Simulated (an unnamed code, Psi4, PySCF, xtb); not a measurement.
Pair of molecules: CH2O (SMILES C=O) (first 4 atoms) with GeH4 (SMILES [GeH4]); geometry from B3LYP-D3(BJ)/def2-TZVP, rigid monomers moved along the line of their centres of mass till O2···Ge5 is 3.74 Å.
(charge 0, multiplicity 1):
```xyz
9

C      0.39169    -0.27634    -0.19058
O      0.82726     0.51952     0.59447
H     -0.25214    -1.11790     0.12813
H      0.61156    -0.20924    -1.27283
Ge    -0.25310    -0.25222     4.09456
H     -0.81940    -1.22713     3.04857
H     -0.73971     1.17149     3.80169
H      1.27863    -0.31236     4.09106
H     -0.77078    -0.68685     5.47902
```

Interaction energies are E(AB) − E(A) − E(B) at the monomers' geometry in the complex; basis-set methods are counterpoise corrected. Rows marked so take none.

Correlated levels freeze the cores. Filled d and f shells under p-block atoms count as core. CBS(a, b) extrapolates the correlation energy as X⁻³ and adds the Hartree–Fock energy of set b. Rows in 6-31G* carry no dispersion term and start afresh at each structure (6-31G* with six Cartesian d functions); the Pople sets are all-electron and without relativity.

Run with the unnamed code (Gaussian orbitals); Psi4 for SAPT; PySCF for 6-31G* rows, the dispersion terms; xtb for the GFN methods. Each number belongs to the level named beside it.

```json
[
 {"level": "GFN2-xTB", "interaction energy (kJ/mol)": "-9.2"},
 {"level": "HF/6-31G*", "interaction energy (kJ/mol)": "-1.4"},
 {"level": "PBE/def2-TZVPPD", "interaction energy (kJ/mol)": "-3.4"},
 {"level": "PBE0-D3(BJ)/def2-TZVPPD", "interaction energy (kJ/mol)": "-6.0"},
 {"level": "M06-2X/6-31G* (no counterpoise)", "interaction energy (kJ/mol)": "-9.1"},
 {"level": "SCS-MP2/aug-cc-pVTZ", "interaction energy (kJ/mol)": "-4.7"},
 {"level": "CCSD(T)/aug-cc-pVDZ", "interaction energy (kJ/mol)": "___"},
 {"level": "MP2/CBS(aug-cc-pVDZ, aug-cc-pVTZ) + ΔCCSD(T)/aug-cc-pVDZ", "interaction energy (kJ/mol)": "-5.8"},
 {"level": "SAPT0/aug-cc-pVDZ", "interaction energy (kJ/mol)": "-6.2"}
]
```

Problem. Complete the blanks.

Solution. 
- CCSD(T)/aug-cc-pVDZ, interaction energy (kJ/mol): -5.4

The unnamed code is a first-principles code.
